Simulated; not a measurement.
The numbers below are computed, except where a source is named.
Rn V, 82 electrons, occupied as [Hg] 6p2 (the NIST ground configuration). Level of theory: Dirac Kohn-Sham, PBE, spin-unpolarised, spherical densities, point nucleus; open shells fill j = l - 1/2 first (a radial shooting solver on a logarithmic mesh with Libxc functionals).

Spin-orbit splittings of the eigenvalues, e(l+1/2) - e(l-1/2), with zeta = 2 splitting/(2l+1) and mean radii in bohr:

shell  occ.  splitting (eV)  zeta (eV)  <r> j=l-1/2  <r> j=l+1/2
2p        6            2752       1835      0.05102      0.06045
3p        6           622.4      414.9       0.1532       0.1703
3d       10           130.2      52.10       0.1475       0.1526
4p        6           156.5      104.3       0.3563       0.3915
4d       10           29.14      11.65       0.3923       0.4033
4f       14           7.043      2.012       0.4043       0.4101
5p        6           32.76      21.84       0.8109       0.8943
5d       10           4.482      1.793        1.049        1.082
6p        2           5.229      3.486        1.961        2.154

Time and hardware: the calculation behind this took 0.25 s on one thread (processor not recorded).
